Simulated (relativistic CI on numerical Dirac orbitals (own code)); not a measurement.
# One change at a time: Og48+

Base calculation: Dirac-Coulomb-Breit CI, orbitals from a KLI potential per configuration, model QED (radiative potential, 1s self-energy scaled to tabulated hydrogen-like ionisation energies up to Z = 110 and extrapolated), unscaled Slater integrals.

Configurations in the expansion (outside the closed core [Kr] 4d10 4f14): 5s2 5p6 5d2, 5s2 5p6 5d 5f, 5s2 5p5 5d3, 5s2 5p6 5d 5g, 5s2 5p6 5d 6s, 5s2 5p5 5d2 5f, 5s 5p6 5d3, 5s2 5p6 5f 6s, 5s2 5p5 5d2 5g, 5s2 5p6 5d 6p, 5s2 5p6 5f 5g, 5s 5p6 5d2 5f, 5s2 5p6 5f2, 5s2 5p5 5f3, 5s2 5p6 6s2, 5s2 5p5 5f 6s2. Double excitations out of closed p, d and f shells are left out; levels of such configurations are missing from the list, as are those of other unlisted configurations, and high levels can miss mixing partners. These lack a partner that the ground configuration has and come out too high: 5s2 5p5 5d2 5g, 5s 5p6 5d2 5f.

Variants: (1) non-relativistic limit; (2) only the first 3 configurations. Shifts of the energy above 5s2 5p6 5d2 3F_2, in cm⁻¹, for the lowest level and the first level of each name with at least 55 % of one term (blank where a level changes its place among those of its configuration and J or its character, or is not in the variant):

```tsv
Level	Base	Δ(1)	Δ(2)
5s2 5p6 5d2 3F_2	0	0	0
5s2 5p6 5d2 3P_0	68438	-30555	+1427
5s2 5p6 5d2 3F_3	446763	-446763	-9
5s2 5p6 5d2 3P_1	487032	-449149	+1611
5s2 5p6 5d2 1G_4	489085		+1785
5s2 5p6 5d2 3F_4	917410		+847
5s2 5p6 5d2 1S_0	1013558	-863256	-1922
5s2 5p6 5d 5f 3H°_4	2343591		-11891
5s2 5p5 5d3 3P°_1	2436845		-17437
5s2 5p5 5d3 3I°_7	2443404	-1023754	-14721
```

At this charge energies of transitions that change n are usually good to better than 1 %, and those within a shell (Δn = 0) to a few per cent.

Ionisation energy from the two ground configurations alone: base 1982.76 eV.

LS names give the leading component of a level, which can be under half, so a name can repeat, a term be missing and a line seem to break the LS rules.

Run times: 3 timed runs behind this took 0.22 to 1.3 s of wall time each, on one thread of Intel Xeon 6975P-C (Granite Rapids). The hosts were shared with other jobs, which can slow a run.
